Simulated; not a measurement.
Geometry optimisation, RKS PBE-D4/def2-SVP.

The input (input.yaml):

```yaml
crystal:
  periodic: [false, false, false]
  atoms:
    - { symbol: "N", position_ang: [-0.8332, 1.4154, 0.3324] }
    - { symbol: C, position_ang: [0.1063, 0.6996, 0.6174] }
    - { symbol: Al, position_ang: [0.4102, -0.9926, -0.3546] }
    - { symbol: F, position_ang: [-0.5853, -1.4984, -1.6722] }
    - { symbol: H, position_ang: [-1.5395, 1.2041, -0.4484] }
    - { symbol: H, position_ang: [0.7864, 1.0086, 1.413] }
    - { symbol: H, position_ang: [1.7163, -1.9048, 0.0666] }
basis:
  gaussian: { orbitals: def2-SVP }
hamiltonian:
  xc: pbe
  dispersion: d4
relax:
  f_tol: 0.02
  max_steps: 50
```

Run as:

```bash
$ dft run input.yaml --threads 1 --pin off --max-ram 2048MiB --backend cpu --events-out ev --progress --plain --runs-dir out
```

Where does it end, and by what steps?

It converged. After 10 steps the energy has fallen by 0.487 eV; F4 moved furthest, 0.22 Å.

```tsv
step	energy less start (eV)	largest force component (eV/Å)	accepted
0	0.0000	5.134	yes
1	-0.3842	1.246	yes
2	-0.4141	0.489	yes
3	-0.3802	0.736	no
4	-0.4755	0.327	yes
5	-0.4844	0.083	yes
6	-0.4856	0.032	yes
7	-0.4863	0.020	yes
8	-0.4867	0.035	yes
9	-0.4870	0.026	yes
10	-0.4870	0.010	yes
```

```xyz
7
Properties=species:S:1:pos:R:3
N -0.907 1.462 0.295
C 0.095 0.711 0.611
Al 0.510 -1.002 -0.312
F -0.606 -1.324 -1.533
H -1.442 1.037 -0.490
H 0.725 1.096 1.451
H 1.686 -2.047 -0.068
```

The run took 29 s on 1 thread of Arm Neoverse V2 (shared host), peak memory 0.17 GiB.
